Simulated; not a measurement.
Md3+, 98 electrons, occupied as [Rn] 5f11 7s1 (not the ground configuration).

All-electron calculation, Dirac Kohn-Sham, PBE, spin-unpolarised, spherical densities, finite nucleus; open shells are shared between the two j in proportion to 2j + 1; Fermi nuclear charge, rms radius 5.89 fm (estimated from 0.836 A^(1/3) + 0.57 fm). Program: a radial shooting solver on a logarithmic mesh with Libxc functionals.

Energy parts (hartree):
part                       energy
total                 -35808.9305
kinetic                46422.5724
electron-nucleus      -94704.0324
Hartree                13043.0201
exchange-correlation    -570.4905

Orbitals (lengths in bohr, moments of r in powers of bohr; r(max) is where P^2 peaks):
orbital,occ.,eigenvalue (hartree),<r>,r(max),<1/r>
1s1/2,2,-5358.155,0.01181,0.006778,146.4
2s1/2,2,-1039.249,0.04866,0.04183,37.89
2p1/2,2,-1007.157,0.03877,0.02891,37.99
2p3/2,4,-780.8506,0.05031,0.03909,25.42
3s1/2,2,-270.9032,0.1274,0.1188,13.61
3p1/2,2,-255.8252,0.1188,0.1092,13.55
3p3/2,4,-202.4228,0.1394,0.1292,10.21
3d3/2,4,-178.6914,0.1196,0.09855,10.11
3d5/2,6,-168.5122,0.1255,0.1037,9.509
4s1/2,2,-73.59837,0.2746,0.2633,5.839
4p1/2,2,-66.52571,0.2712,0.2583,5.737
4p3/2,4,-51.96300,0.3103,0.2959,4.594
4d3/2,4,-40.80545,0.3037,0.2824,4.422
4d5/2,6,-38.23498,0.3148,0.2927,4.209
4f5/2,6,-23.53382,0.2970,0.2437,3.974
4f7/2,8,-22.81538,0.3023,0.2481,3.894
5s1/2,2,-18.04204,0.5565,0.5345,2.657
5p1/2,2,-15.09225,0.5721,0.5445,2.547
5p3/2,4,-11.28130,0.6535,0.6188,2.109
5d3/2,4,-6.95697,0.7113,0.6530,1.892
5d5/2,6,-6.39201,0.7386,0.6760,1.807
6s1/2,2,-3.57439,1.205,1.110,1.124
6p1/2,2,-2.65951,1.323,1.193,1.011
6p3/2,4,-2.01284,1.561,1.395,0.8279
5f5/2,4.71429,-1.60927,0.9908,0.7875,1.331
5f7/2,6.28571,-1.52171,1.018,0.8034,1.295
7s1/2,1,-0.98833,2.815,2.581,0.4526

The highest occupied level is 7s1/2 at -26.894 eV. The electron density at the nucleus is 1.328e+07 e/bohr^3. Summed over all electrons, <r^2> = 53.29 bohr^2, which gives a Langevin (diamagnetic) susceptibility term of -42.2 x 10^-6 cm^3/mol. The density falls to 0.001 e/bohr^3 at r = 3.90 bohr.

Cost: the run behind this took 0.21 s of wall time on one thread (processor not recorded).
